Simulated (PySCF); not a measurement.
Order these species by their calculated properties.

All species are isolated and taken at one optimised geometry, non-relativistic unless stated; the electronic structure was computed with PySCF and density fitting.

Dipoles, sizes and rotational constants follow the conformer. The torsions of the flexible species, by atom-mapped SMILES:
- `[O:1]=[CH:2][c:3]1[cH:4][cH:5][c:6]([CH2:7][OH:8])[cH:9][cH:10]1`: O1–C2–C3–C4 0°, C5–C6–C7–O8 158°, H–O8–C7–C6 -62°
- `[BH3-:1][n+:2]1[cH:3][cH:4][cH:5][cH:6][c:7]1[CH:8]1[CH2:9][CH2:10]1`: C6–C7–C8–C9 -31°
- `[CH3:1]/[N:2]=[CH:3]/[B:4]1[O:5][BH:6][O:7][BH:8][O:9]1`: N2–C3–B4–O5 -179°
- `[CH3:1][O:2][CH2:3][SiH2:4][O:5][C:6]([CH3:7])=[O:8]`: C1–O2–C3–Si4 178°, O2–C3–Si4–O5 -68°, C3–Si4–O5–C6 -179°, Si4–O5–C6–C7 -179°

The conformers of `COC[SiH]1OCCO1` aren't listed.

Question: Rank by smallest rotational constant, highest first (PBE0-D3(BJ)/def2-SVP).
A. `COC[SiH2]OC(C)=O`
B. `C/N=C/B1OBOBO1`
C. `FB(F)[SiH3]`
D. `c1c2c(ccc1)[SiH2]C(C#N)=C2`
E. `[BH3-][n+]1ccccc1C1CC1`
F. `O=Cc1ccc(CO)cc1`

Answer: C (2.711 GHz), E (0.805 GHz), B (0.753 GHz), A (0.664 GHz), F (0.595 GHz), D (0.501 GHz).

Question: Give the two extremes of that set in cm⁻¹.

Answer: `N#CC1=Cc2ccccc2[SiH2]1`: 0.0167 cm⁻¹; `FB(F)[SiH3]`: 0.0904 cm⁻¹.

Question: Rank by static isotropic polarisability, highest first (CAM-B3LYP/def2-SVPD at PBE0-D3(BJ)/def2-SVP geometries).
A. `COC[SiH]1OCCO1`
B. `COC[SiH2]OC(C)=O`
C. `c1cc(C=O)ccc1CO`
D. `C1(C#N)=Cc2c(cccc2)[SiH2]1`
E. `FB(F)[SiH3]`
F. `[BH3-][n+]1ccccc1C1CC1`

Answer: D (138.4 au), F (117.5 au), C (102.7 au), B (86.7 au), A (81.8 au), E (43.9 au).

Question: Give the two extremes of that set as polarisability volumes in Å³.

Answer: `FB(F)[SiH3]`: 6.50 Å³; `N#CC1=Cc2ccccc2[SiH2]1`: 20.51 Å³.

Question: Rank by lowest triplet excitation (Tamm–Dancoff), lowest first (TDA CAM-B3LYP/def2-SVPD at PBE0-D3(BJ)/def2-SVP geometries).
A. `[BH3-][N+]1=CC=CC=C1C1CC1`
B. `N#CC1=Cc2ccccc2[SiH2]1`
C. `COC[SiH]1OCCO1`
D. `COC[SiH2]OC(C)=O`

Answer: B (2.70 eV), A (3.95 eV), D (5.37 eV), C (6.97 eV).

Question: Rank by dipole moment, lowest first (CAM-B3LYP/def2-SVPD at PBE0-D3(BJ)/def2-SVP geometries).
A. `O=Cc1ccc(CO)cc1`
B. `FB(F)[SiH3]`
C. `COC[SiH2]OC(C)=O`
D. `[BH3-][n+]1ccccc1C1CC1`
E. `N#CC1=Cc2ccccc2[SiH2]1`

Answer: B (1.03 D), A (2.60 D), C (2.98 D), E (5.68 D), D (6.15 D).

Question: Rank by HOMO energy, lowest first (CAM-B3LYP/def2-SVPD at PBE0-D3(BJ)/def2-SVP geometries).
A. `COC[SiH2]OC(C)=O`
B. `[SiH3]B(F)F`
C. `O=Cc1ccc(CO)cc1`
D. `[BH3-][n+]1ccccc1C1CC1`
E. `N#CC1=Cc2ccccc2[SiH2]1`

Answer: B (-10.63 eV), A (-9.21 eV), C (-8.77 eV), D (-8.59 eV), E (-8.26 eV).

Question: Give the two extremes of that set in hartree.

Answer: `FB(F)[SiH3]`: -0.391 Eh; `N#CC1=Cc2ccccc2[SiH2]1`: -0.303 Eh.

Question: Rank by HOMO–LUMO gap, lowest first (CAM-B3LYP/def2-SVPD at PBE0-D3(BJ)/def2-SVP geometries).
A. `C(=O)(C)O[SiH2]COC`
B. `N#CC1=CC2=CC=CC=C2[SiH2]1`
C. `[BH3-][n+]1ccccc1C1CC1`
D. `[SiH3]B(F)F`

Answer: B (6.86 eV), C (7.92 eV), A (10.33 eV), D (10.55 eV).

Wall-clock times with 7 to 22 atoms in the input: PBE0-D3(BJ)/def2-SVP geometry optimisation (6 runs), 10 s to 2.8 min each; TDDFT CAM-B3LYP/def2-SVPD (6 runs), 51 s to 9.2 min each. They ran on one thread of various Arm Neoverse and Intel Xeon processors. This isn't a like-for-like benchmark. The hosts were shared with other jobs, which can slow a run.
